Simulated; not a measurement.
## A family of molecules: the HOMO–LUMO gap

Gas-phase molecules, one atom swapped for its congeners: Ge(CH3)3F (trimethylgermyl fluoride); Ge(CH3)3Cl; Ge(CH3)3Br (bromotrimethylgermane). All are singlets with charge 0.

Shapes, held fixed at every level: PBE0-D4/def2-TZVP. Programs: an electronic-structure code. Values in eV.

```csv
level,Ge(CH3)3F,Ge(CH3)3Cl,Ge(CH3)3Br
SPW92/def2-TZVPP,7.16,6.61,5.87
PBE-D4/def2-TZVPP,7.13,6.75,6.00
B3LYP-D4/def2-TZVPP,8.68,8.32,7.68
BHLYP-D4/def2-TZVPP,11.04,10.66,10.18
r2SCAN0-D4/def2-TZVPP,9.98,9.51,8.60
wB97X-V/def2-TZVPP,13.43,13.09,12.66
wB97M-V/def2-TZVPP,12.87,12.52,12.10
```

At wB97M-V/def2-TZVPP the HOMO–LUMO gap falls at every step, from 12.87 to 12.10 eV. Every level shows the same order. Relativity is left out for Br, Ge. Orbital gaps aren't excitation energies, and the LUMO depends on the basis.

Time and hardware: 21 timed runs behind this took 1.6 to 15 s of wall time each (median 4.7 s), on 2 to 4 threads of AMD EPYC 7R13 or Arm Neoverse V2, plus one NVIDIA H100 GPU for 14 of the runs. Shared hosts and GPUs; development build.
